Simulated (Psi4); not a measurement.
C4H5 (SMILES [C-]1=CCC1), charge -1, singlet, geometry from GFN2-xTB (a gas-phase anion, which may not be bound at this level).

The Psi4 input:
```
memory 2 GB

molecule {
-1 1
C    -0.02533349   -0.75783853    0.94342053
C    -0.00802865    0.60486190    0.84022569
C     0.00230685   -0.80474510   -0.64553953
C     0.01991368    0.73726238   -0.65092230
H    -0.01158461    1.42895093    1.56860418
H    -0.88380700   -1.24413323   -1.13304446
H     0.89493994   -1.26433309   -1.10150643
H     0.92355016    1.19102984   -1.11280146
H    -0.85624889    1.21124164   -1.14435815
}

set {
  basis 6-311+g(2d,p)
}

energy('scf')
print_variables()
```

Question: What is the computed number of basis functions (HF/6-311+G(2d,p) in Psi4 1.11)?

Answer: 138

Question: What nuclear repulsion energy does HF/6-311+G(2d,p) give?

Answer: 104.7868 Eh

Question: Predict the total energy from HF/6-311+G(2d,p).

Answer: -154.2758 Eh

A gas-phase anion may not be bound at this level; its values then depend on the basis.
